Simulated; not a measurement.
## Molecular dynamics of C2H10O2Si2

Input:

```yaml
crystal:
  periodic: [false, false, false]
  atoms:
    - { symbol: Si, position_ang: [0.05082, -0.156128, -0.1956] }
    - { symbol: H, position_ang: [-0.25935, -0.030405, 1.223182] }
    - { symbol: Si, position_ang: [2.230779, 0.088679, -0.709676] }
    - { symbol: H, position_ang: [3.010922, -0.933856, -0.054116] }
    - { symbol: H, position_ang: [2.452722, -0.009094, -2.132391] }
    - { symbol: H, position_ang: [2.711484, 1.373706, -0.260194] }
    - { symbol: O, position_ang: [-0.789824, 1.080348, -1.044169] }
    - { symbol: C, position_ang: [-2.126857, 1.302743, -0.535302] }
    - { symbol: H, position_ang: [-2.180628, 1.378665, 0.571313] }
    - { symbol: H, position_ang: [-2.489746, 2.262246, -0.949734] }
    - { symbol: H, position_ang: [-2.851566, 0.521005, -0.846243] }
    - { symbol: O, position_ang: [-0.396486, -1.734652, -0.709136] }
    - { symbol: C, position_ang: [-1.637647, -2.188277, -0.118251] }
    - { symbol: H, position_ang: [-1.701047, -2.02295, 0.978209] }
    - { symbol: H, position_ang: [-2.537689, -1.723134, -0.572953] }
    - { symbol: H, position_ang: [-1.714689, -3.278196, -0.292537] }
basis:
  gaussian: { orbitals: STO-3G }
hamiltonian:
  xc: pbe0
md:
  timestep: 0.5
  n_steps: 250
  ensemble: nvt_nose_hoover
  temperature: 3000.0
  initial_velocities: maxwell_boltzmann
  seed: 491851
  nose_hoover: { tau: 20.0, chain_length: 1 }
```

Run as:

```bash
$ dft run input.yaml --threads 1 --pin off --max-ram 2048MiB --backend cpu --events-out ev --progress --plain --runs-dir out
```

It starts from a relaxed structure.

Output, in part (one step line in 5, the closing report, with atoms numbered from 0):

```
md step     0: t =     0.00 fs  T =  3000.0 K  F+E_penalty+E_count = -21809.51380839 eV  E_kin = 5.428920 eV  conserved = -21804.08488844 eV  (22 SCF iters)
md step     5: t =     2.50 fs  T =  2321.9 K  F+E_penalty+E_count = -21808.26839535 eV  E_kin = 4.201793 eV  conserved = -21804.07021874 eV  (25 SCF iters)
md step    10: t =     5.00 fs  T =  1988.6 K  F+E_penalty+E_count = -21807.64178763 eV  E_kin = 3.598708 eV  conserved = -21804.07397583 eV  (25 SCF iters)
md step    15: t =     7.50 fs  T =  1906.3 K  F+E_penalty+E_count = -21807.42994904 eV  E_kin = 3.449789 eV  conserved = -21804.07322239 eV  (25 SCF iters)
md step    20: t =    10.00 fs  T =  1996.3 K  F+E_penalty+E_count = -21807.49261320 eV  E_kin = 3.612643 eV  conserved = -21804.07454053 eV  (26 SCF iters)
md step    25: t =    12.50 fs  T =  2092.1 K  F+E_penalty+E_count = -21807.52022246 eV  E_kin = 3.785935 eV  conserved = -21804.07547355 eV  (26 SCF iters)
md step    30: t =    15.00 fs  T =  2006.8 K  F+E_penalty+E_count = -21807.18211378 eV  E_kin = 3.631555 eV  conserved = -21804.07338514 eV  (26 SCF iters)
md step    35: t =    17.50 fs  T =  1947.9 K  F+E_penalty+E_count = -21806.86156865 eV  E_kin = 3.524988 eV  conserved = -21804.07055553 eV  (27 SCF iters)
md step    40: t =    20.00 fs  T =  2322.1 K  F+E_penalty+E_count = -21807.27994529 eV  E_kin = 4.202225 eV  conserved = -21804.07747134 eV  (26 SCF iters)
md step    45: t =    22.50 fs  T =  2231.9 K  F+E_penalty+E_count = -21806.77999687 eV  E_kin = 4.038875 eV  conserved = -21804.06818770 eV  (28 SCF iters)
md step    50: t =    25.00 fs  T =  2486.3 K  F+E_penalty+E_count = -21806.89243586 eV  E_kin = 4.499236 eV  conserved = -21804.07363593 eV  (27 SCF iters)
md step    55: t =    27.50 fs  T =  2719.3 K  F+E_penalty+E_count = -21806.88049573 eV  E_kin = 4.921029 eV  conserved = -21804.07179656 eV  (25 SCF iters)
md step    60: t =    30.00 fs  T =  2842.5 K  F+E_penalty+E_count = -21806.63624464 eV  E_kin = 5.143989 eV  conserved = -21804.07121931 eV  (28 SCF iters)
md step    65: t =    32.50 fs  T =  2849.5 K  F+E_penalty+E_count = -21806.15032917 eV  E_kin = 5.156488 eV  conserved = -21804.07058267 eV  (28 SCF iters)
md step    70: t =    35.00 fs  T =  2694.7 K  F+E_penalty+E_count = -21805.38171151 eV  E_kin = 4.876524 eV  conserved = -21804.06393055 eV  (28 SCF iters)
md step    75: t =    37.50 fs  T =  3409.8 K  F+E_penalty+E_count = -21806.15046019 eV  E_kin = 6.170496 eV  conserved = -21804.07615108 eV  (27 SCF iters)
md step    80: t =    40.00 fs  T =  3723.5 K  F+E_penalty+E_count = -21806.08657177 eV  E_kin = 6.738183 eV  conserved = -21804.06530074 eV  (27 SCF iters)
md step    85: t =    42.50 fs  T =  3994.1 K  F+E_penalty+E_count = -21805.95903317 eV  E_kin = 7.227928 eV  conserved = -21804.06643644 eV  (27 SCF iters)
md step    90: t =    45.00 fs  T =  4234.4 K  F+E_penalty+E_count = -21805.81919818 eV  E_kin = 7.662820 eV  conserved = -21804.06214136 eV  (27 SCF iters)
md step    95: t =    47.50 fs  T =  4879.4 K  F+E_penalty+E_count = -21806.46435045 eV  E_kin = 8.830040 eV  conserved = -21804.07036130 eV  (28 SCF iters)
md step   100: t =    50.00 fs  T =  5174.5 K  F+E_penalty+E_count = -21806.58391479 eV  E_kin = 9.363962 eV  conserved = -21804.06356450 eV  (27 SCF iters)
md step   105: t =    52.50 fs  T =  5251.0 K  F+E_penalty+E_count = -21806.51121245 eV  E_kin = 9.502445 eV  conserved = -21804.06908998 eV  (27 SCF iters)
md step   110: t =    55.00 fs  T =  4504.9 K  F+E_penalty+E_count = -21805.14779558 eV  E_kin = 8.152216 eV  conserved = -21804.05743505 eV  (27 SCF iters)
md step   115: t =    57.50 fs  T =  4685.8 K  F+E_penalty+E_count = -21805.62856897 eV  E_kin = 8.479623 eV  conserved = -21804.07100236 eV  (27 SCF iters)
md step   120: t =    60.00 fs  T =  4125.3 K  F+E_penalty+E_count = -21804.87580522 eV  E_kin = 7.465253 eV  conserved = -21804.06195481 eV  (27 SCF iters)
md step   125: t =    62.50 fs  T =  3830.5 K  F+E_penalty+E_count = -21804.67925124 eV  E_kin = 6.931846 eV  conserved = -21804.07280447 eV  (27 SCF iters)
md step   130: t =    65.00 fs  T =  3044.3 K  F+E_penalty+E_count = -21803.58156704 eV  E_kin = 5.509081 eV  conserved = -21804.06046374 eV  (28 SCF iters)
md step   135: t =    67.50 fs  T =  2928.4 K  F+E_penalty+E_count = -21803.66624889 eV  E_kin = 5.299360 eV  conserved = -21804.06612096 eV  (27 SCF iters)
md step   140: t =    70.00 fs  T =  3099.1 K  F+E_penalty+E_count = -21804.27000685 eV  E_kin = 5.608328 eV  conserved = -21804.06319179 eV  (27 SCF iters)
md step   145: t =    72.50 fs  T =  3608.2 K  F+E_penalty+E_count = -21805.54350209 eV  E_kin = 6.529489 eV  conserved = -21804.07520191 eV  (27 SCF iters)
md step   150: t =    75.00 fs  T =  3508.8 K  F+E_penalty+E_count = -21805.74849442 eV  E_kin = 6.349731 eV  conserved = -21804.06472174 eV  (27 SCF iters)
md step   155: t =    77.50 fs  T =  3569.7 K  F+E_penalty+E_count = -21806.30002116 eV  E_kin = 6.459823 eV  conserved = -21804.07244747 eV  (26 SCF iters)
md step   160: t =    80.00 fs  T =  3097.6 K  F+E_penalty+E_count = -21805.88356764 eV  E_kin = 5.605613 eV  conserved = -21804.06937512 eV  (26 SCF iters)
md step   165: t =    82.50 fs  T =  2914.4 K  F+E_penalty+E_count = -21805.95335141 eV  E_kin = 5.274030 eV  conserved = -21804.07613869 eV  (26 SCF iters)
md step   170: t =    85.00 fs  T =  2450.6 K  F+E_penalty+E_count = -21805.46135043 eV  E_kin = 4.434721 eV  conserved = -21804.06852425 eV  (27 SCF iters)
md step   175: t =    87.50 fs  T =  2337.4 K  F+E_penalty+E_count = -21805.54088223 eV  E_kin = 4.229863 eV  conserved = -21804.06867659 eV  (26 SCF iters)
md step   180: t =    90.00 fs  T =  2541.3 K  F+E_penalty+E_count = -21806.18925043 eV  E_kin = 4.598783 eV  conserved = -21804.07679228 eV  (27 SCF iters)
md step   185: t =    92.50 fs  T =  2370.0 K  F+E_penalty+E_count = -21806.12074473 eV  E_kin = 4.288866 eV  conserved = -21804.07450206 eV  (27 SCF iters)
md step   190: t =    95.00 fs  T =  2132.8 K  F+E_penalty+E_count = -21805.88585553 eV  E_kin = 3.859544 eV  conserved = -21804.06970697 eV  (27 SCF iters)
md step   195: t =    97.50 fs  T =  2245.5 K  F+E_penalty+E_count = -21806.24786251 eV  E_kin = 4.063544 eV  conserved = -21804.07235153 eV  (27 SCF iters)
md step   200: t =   100.00 fs  T =  2468.6 K  F+E_penalty+E_count = -21806.79164880 eV  E_kin = 4.467357 eV  conserved = -21804.07421382 eV  (27 SCF iters)
md step   205: t =   102.50 fs  T =  2588.8 K  F+E_penalty+E_count = -21807.13383681 eV  E_kin = 4.684859 eV  conserved = -21804.07750977 eV  (28 SCF iters)
md step   210: t =   105.00 fs  T =  2277.1 K  F+E_penalty+E_count = -21806.66241832 eV  E_kin = 4.120694 eV  conserved = -21804.07248226 eV  (27 SCF iters)
md step   215: t =   107.50 fs  T =  2093.2 K  F+E_penalty+E_count = -21806.38393382 eV  E_kin = 3.787875 eV  conserved = -21804.07077706 eV  (28 SCF iters)
md step   220: t =   110.00 fs  T =  2305.0 K  F+E_penalty+E_count = -21806.79558788 eV  E_kin = 4.171275 eV  conserved = -21804.07770574 eV  (28 SCF iters)
md step   225: t =   112.50 fs  T =  2136.3 K  F+E_penalty+E_count = -21806.47403582 eV  E_kin = 3.866021 eV  conserved = -21804.07073839 eV  (27 SCF iters)
md step   230: t =   115.00 fs  T =  2245.2 K  F+E_penalty+E_count = -21806.63126776 eV  E_kin = 4.062994 eV  conserved = -21804.07451563 eV  (27 SCF iters)
md step   235: t =   117.50 fs  T =  2332.7 K  F+E_penalty+E_count = -21806.70929552 eV  E_kin = 4.221258 eV  conserved = -21804.07194164 eV  (27 SCF iters)
md step   240: t =   120.00 fs  T =  2466.8 K  F+E_penalty+E_count = -21806.84487960 eV  E_kin = 4.464015 eV  conserved = -21804.07829797 eV  (29 SCF iters)
md step   245: t =   122.50 fs  T =  2056.8 K  F+E_penalty+E_count = -21805.96403209 eV  E_kin = 3.722124 eV  conserved = -21804.06906408 eV  (25 SCF iters)
md step   250: t =   125.00 fs  T =  2091.3 K  F+E_penalty+E_count = -21805.87520172 eV  E_kin = 3.784439 eV  conserved = -21804.07218896 eV  (25 SCF iters)
Total energy: -21805.87522342 eV, -801.3511339077 hartree
Atom 0 at    -0.136891    -0.027011    -0.032591 Å, force     1.458445     1.237280     0.829765 eV/Å
Atom 1 at     0.665010     0.448978     1.216366 Å, force    -2.271432    -0.689781    -0.619541 eV/Å
Atom 2 at     1.635107    -0.454439    -1.151429 Å, force     1.546844    -2.191902     1.431783 eV/Å
Atom 3 at     1.253918    -1.874614    -1.476271 Å, force     1.665834     1.342141    -0.087755 eV/Å
Atom 4 at     1.875353     0.307152    -2.235099 Å, force     0.579526     1.404103    -2.783342 eV/Å
Atom 5 at     2.798336    -0.196050    -0.231049 Å, force    -0.944502    -0.854513    -0.971537 eV/Å
Atom 6 at    -1.309235     1.139351    -0.626442 Å, force     1.891303     3.317163     1.245241 eV/Å
Atom 7 at    -0.625145     2.630791    -0.499936 Å, force    -1.191014    -4.227559    -2.622931 eV/Å
Atom 8 at     0.367574     2.617241    -1.042205 Å, force    -0.223889    -0.043262     1.650452 eV/Å
Atom 9 at    -1.211174     3.145578    -1.264211 Å, force    -0.839186     0.649989     0.228517 eV/Å
Atom 10 at    -0.708923     3.152341     0.474642 Å, force     0.439881    -0.527064    -0.104492 eV/Å
Atom 11 at    -0.869701    -1.519253    -0.029955 Å, force    -2.196337    -2.937772     0.047553 eV/Å
Atom 12 at    -0.719713    -2.906595    -0.609524 Å, force     3.326279     0.495397     2.767433 eV/Å
Atom 13 at    -1.709988    -3.385957    -0.533413 Å, force    -0.122247     0.137777    -0.474085 eV/Å
Atom 14 at    -0.135018    -3.224835    -1.527958 Å, force    -1.477437     1.655356    -0.517825 eV/Å
Atom 15 at    -0.004722    -3.537582     0.072406 Å, force    -1.642066     1.232646    -0.019237 eV/Å
Dipole moment:     0.227036     0.049565    -0.039899 e Å
```

All steps were run. The conserved energy stayed within 1.8 meV per atom of its start (net change 0.79 meV per atom), so the integration is sound. The mean temperature of the second half is 12 % below the set value. A run of 0.12 ps of so small a system gives no equilibrium averages. Limits of this set-up: minimal basis.

The same pairs are bonded in the first frame and the last. Pairs count as bonded within 1.25 times the sum of covalent radii (0.12 Å more for H–H).

Last frame:

```xyz
16
Properties=species:S:1:pos:R:3
Si -0.137 -0.027 -0.033
H 0.665 0.449 1.216
Si 1.635 -0.454 -1.151
H 1.254 -1.875 -1.476
H 1.875 0.307 -2.235
H 2.798 -0.196 -0.231
O -1.309 1.139 -0.626
C -0.625 2.631 -0.500
H 0.368 2.617 -1.042
H -1.211 3.146 -1.264
H -0.709 3.152 0.475
O -0.870 -1.519 -0.030
C -0.720 -2.907 -0.610
H -1.710 -3.386 -0.533
H -0.135 -3.225 -1.528
H -0.005 -3.538 0.072
```

Time of the run: 18 min on 1 thread of Arm Neoverse V1, on a shared host, peak memory 0.13 GiB.
